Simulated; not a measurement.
Start from `Brc1ccsc1` and change one atom or group to get `Fc1ccsc1`.

PBE0-D4/def2-TZVP geometries, multiplicity 1.

Scalar relativity is left out up to krypton.

```tsv
property	`Brc1ccsc1`
LUMO energy (ωB97M-V/def2-TZVPP) / eV	1.31
ideal-gas entropy at 298 K and 1 bar (rigid rotor, harmonic PBE0-D4/def2-TZVP) / J/(mol·K)	326
size of the dipole moment (ωB97M-V/def2-TZVPP) / D	1.37
HOMO energy (PBE0/def2-TZVPP) / eV	-6.91
size of the dipole moment (PBE/def2-TZVPP) / D	1.29
HOMO energy (PBE/def2-TZVPP) / eV	-5.86
```

Task: What does the change do to each property? (Estimate.)

Result: the program gave:
```
                                                                                  property  `Fc1ccsc1`  shift
                                                     LUMO energy (ωB97M-V/def2-TZVPP) / eV        1.48   0.17
ideal-gas entropy at 298 K and 1 bar (rigid rotor, harmonic PBE0-D4/def2-TZVP) / J/(mol·K)         302    -24
                                        size of the dipole moment (ωB97M-V/def2-TZVPP) / D        1.20  -0.17
                                                        HOMO energy (PBE0/def2-TZVPP) / eV       -6.97  -0.06
                                            size of the dipole moment (PBE/def2-TZVPP) / D        1.05  -0.24
                                                         HOMO energy (PBE/def2-TZVPP) / eV       -5.86   0.00
```

With PBE0 the HOMO falls by 0.06 eV and the LUMO rises by 0.16 eV, so the gap widens by about 0.22 eV. PBE moves the HOMO by 0.00 eV and ωB97M-V by -0.11 eV. Dipoles are sizes alone; their direction can turn.

Spin–orbit coupling is left out; it splits and shifts lone-pair levels of the heavy atoms by tenths of an eV.

Positive LUMOs are unbound, so they and the gaps depend on the basis.

Wall-clock times of runs on species here (9 atoms): PBE0-D4/def2-TZVPP single point (2 runs), 3.9 to 4.8 s each on 2 to 4 threads; B97M-V/def2-TZVPP single point (2 runs), 11 to 15 s each on 2 to 4 threads; PBE0-D4/def2-TZVP relaxation (2 runs), 14 to 46 s each on 2 to 4 threads, plus one NVIDIA H100 GPU for one of the runs; PBE0-D4/def2-TZVP vibrational analysis (2 runs), 52 s to 3.9 min each on 2 to 4 threads, plus one NVIDIA H100 GPU for one of the runs. They ran on AMD EPYC 7R13 or Arm Neoverse V1. The hosts and some GPUs were shared with other jobs. The program was a development build.
